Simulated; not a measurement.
`BB(C)Cl` + silanol → `CB(Cl)O[SiH3]` + BH₃ at 600 K and 1 bar (cleavage of the B–B bond).

Isolated molecules relaxed with PBE0-D4/def2-TZVP; ΔE leaves out vibrations. CCSD(T)/CBS adds triple-zeta CCSD(T) − MP2 to the extrapolated MP2 energy (def2 sets, frozen cores). This one scheme is used for every species. Each species was taken in one conformer, which may not be the lowest.

```json
{"species": "`BB(C)Cl`", "CCSD(T)/CBS energy (Eh)": "-550.43734", "H − E (kJ/mol)": "213.9", "S (J/(mol·K))": "402.6"}
{"species": "`O[SiH3]`", "CCSD(T)/CBS energy (Eh)": "-366.69042", "H − E (kJ/mol)": "135.7", "S (J/(mol·K))": "307.9"}
{"species": "`CB(Cl)O[SiH3]`", "CCSD(T)/CBS energy (Eh)": "-890.63314", "H − E (kJ/mol)": "255.2", "S (J/(mol·K))": "462.5"}
{"species": "BH₃", "CCSD(T)/CBS energy (Eh)": "-26.55200", "H − E (kJ/mol)": "91.5", "S (J/(mol·K))": "217.3"}
```

H − E and S are ideal-gas, rigid-rotor, harmonic terms from PBE0-D4/def2-TZVP, for one conformer and one mirror image of each species. 1 Eh = 2625.50 kJ/mol, R = 8.31446 J/(mol·K).

Problem. By hand: ΔE, ΔH, ΔS and ΔG.

Solution. ΔE = (-890.63314) + (-26.55200) − (-550.43734) − (-366.69042) = -0.05738 Eh = -150.7 kJ/mol. Δ(H − E) = 255.2 + 91.5 − 213.9 − 135.7 = -2.9, so ΔH = -153.6 kJ/mol. ΔS = 462.5 + 217.3 − 402.6 − 307.9 = -30.7 J/(mol·K). ΔG = -153.6 − 600 × (-30.7)/1000 = -135.2 kJ/mol.

Problem. By hand: the equilibrium constant, and the temperature at which ΔG would vanish if ΔH and ΔS stayed fixed.

Solution. log₁₀ K = −ΔG/(RT ln 10) = 11.8. ΔG = 0 at ΔH/ΔS = 5003 K, far beyond where these terms or the molecules hold.

ΔH outweighs TΔS. A doubt of 5 kJ/mol in ΔE shifts log₁₀ K by 0.4 here. Other conformers and mirror images would add mixing entropy, several J/(mol·K) or more a flexible species. These are equilibria of isolated gas molecules and say nothing of rates. Largest T1 diagnostic: 0.012 (customary marks: 0.02 for closed shells, 0.045 for open ones).

Wall-clock times of runs on species here (4 to 11 atoms): PBE0-D4/def2-TZVP relaxation (4 runs), 2 to 60 s each; PBE0-D4/def2-TZVP vibrational analysis (4 runs), 3.5 s to 2.5 min each. They ran on 2 to 4 threads of Arm Neoverse V1 (where recorded). Some hosts were shared with other jobs. The program was a development build.
